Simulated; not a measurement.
Values are calculated unless marked as measured or tabulated.
Exchange energies: the exact (Fock) value of the Kohn-Sham orbitals and density-functional approximations, as 100 (|E| - |E exact|)/|E exact|, negative where the magnitude is too small. Species: Tl+ [Hg]; Pb3+ [Xe] 4f14 5d10 6s1; Te4+ [Kr] 4d10 5s2; Fr+ [Rn]. Code: a radial shooting solver on a logarithmic mesh with Libxc functionals. Model: non-relativistic Kohn-Sham, r2SCAN, spin-polarised, spherical densities, point nucleus; meta-GGA in the generalised Kohn-Sham scheme. Every spin shell is full or empty, so the densities are truly spherical. Functionals are evaluated on that one density, not self-consistently.

functional            Tl+      Pb3+      Te4+       Fr+
exact (hartree)  -351.947  -358.502  -167.637  -394.297
LDA                 -3.78     -3.79     -4.82     -3.72
B88                 +0.06     +0.04     +0.01     +0.01
PBEsol              -1.79     -1.81     -2.26     -1.79
RPBE                -0.22     -0.25     -0.24     -0.28
WC                  -0.62     -0.64     -0.87     -0.65
B86b                0.00     -0.03     -0.02     -0.06
G96                 +0.46     +0.44     +0.34     +0.42
APBE                +0.24     +0.21     +0.29     +0.18
revTPSS             -0.90     -0.92     -0.93     -0.94
SCAN                +0.06     +0.04     +0.15     +0.01
r2SCAN              -0.17     -0.19     -0.11     -0.23
MS2                 -0.66     -0.69     -0.60     -0.71
Tao-Mo              -0.83     -0.85     -0.82     -0.88
TASK                -1.81     -1.80     -2.22     -1.79
MVS                 +0.09     +0.08     +0.07     +0.04

Time and hardware: 4 timed runs behind this took 0.29 to 0.41 s of wall time each, on one thread (processor not recorded).
